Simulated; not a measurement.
Results of a calculation; reference values are marked as such.
Effect of the nuclear size on the astatine ion At3+, [Hg] 6p2. Code: a radial shooting solver on a logarithmic mesh with Libxc functionals. Model: Dirac Kohn-Sham, exchange-only LDA, spin-unpolarised, spherical densities, finite nucleus; open shells are shared between the two j in proportion to 2j + 1; Fermi nuclear charge, rms radius 5.5391 fm. The rms radius is varied about that value; shifts are against it.

| rms radius (fm) | total energy shift (eV) | density at nucleus (e/bohr^3) | 1s1/2 shift (meV) | 2s1/2 shift (meV) | 5p1/2 shift (meV) | 6s1/2 shift (meV) | 6p1/2 shift (meV) | 6p3/2 shift (meV) | 7s1/2 (empty) shift (meV) |
|---|---|---|---|---|---|---|---|---|---|
| 4.4701 | -62.3 | 3.86e+06 | -24600 | -3860 | 0.376 | -7.88 | 0.616 | 1.09 | -1.87 |
| 5.096 | -26.7 | 3.628e+06 | -10600 | -1650 | 0.158 | -3.37 | 0.264 | 0.465 | -0.802 |
| 5.5391 | 0 | 3.489e+06 | 0.000 | 0.000 | 0.000 | 0.000 | 0.000 | 0.000 | 0.000 |
| 5.7496 | 13.1 | 3.428e+06 | 5180 | 810 | -0.076 | 1.65 | -0.129 | -0.228 | 0.393 |
| 6.7743 | 80.4 | 3.172e+06 | 31800 | 4980 | -0.454 | 10.2 | -0.791 | -1.40 | 2.41 |

Slopes of the eigenvalues against <r^2> in GHz/fm^2, as finite differences over the two radii next to the reference (eigenvalue slopes, not the field-shift constants of lines): 1s1/2 537000, 2s1/2 84000, 5p1/2 -8.00, 6s1/2 172, 6p1/2 -13.4, 6p3/2 -23.6, 7s1/2 (empty) 40.8.

Run times: 5 timed runs behind this took 0.23 s of wall time each, on one thread (processor not recorded).
